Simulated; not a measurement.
A made-up structure of C$_{2}$H$_{4}$OSi, closed shell:

```tsv
atom	x (Å)	y (Å)	z (Å)
O1	0.7179	1.6945	-0.7352
C2	0.3161	0.5526	-0.1701
C3	0.7704	-0.2108	0.8221
Si4	-0.7327	-0.8985	0.0907
H5	0.1055	1.9254	-1.4390
H6	1.3823	2.3370	-0.4408
H7	-2.0612	-0.8002	0.7495
H8	-0.7131	-2.0596	-0.8368
```

It is relaxed with PBE-D4/def2-SVP and then PBE0-D4/def2-TZVP. Atoms count as bonded within 1.22 times the sum of their covalent radii (H–H: 0.88 Å). The end point is not checked to be a true minimum.

(1) Does its bonding change? (Judge from chemistry; the calculation decides.)

Answers

(1) By the calculation: Yes. Formed: O1–Si4, C2–H5; broken: O1–C2, O1–H5, C2–Si4.

Where it ends: The first stage lowers the energy by 1.48 eV in 33 steps. It ends as C₂H₄OSi (C#C[SiH2]O):
```xyz
8
angstrom
O -0.9368 1.2153 -1.7096
C 1.7788 0.1207 0.9251
C 0.7393 0.0701 0.3144
Si -0.8443 0.0116 -0.5973
H 2.6986 0.1605 1.4628
H -0.7810 2.1126 -1.4120
H -1.9302 0.1035 0.4111
H -0.9392 -1.2538 -1.3542
```

For scale, one of the runs: PBE0-D4/def2-TZVP relaxation, 154 basis functions, launched by `dft run in.yaml --threads 2 --pin off --events-out ev --progress --plain --max-ram 4352MiB`. The run took about 99 s on 2 CPU threads of an Intel Xeon Platinum 8488C (shared host).
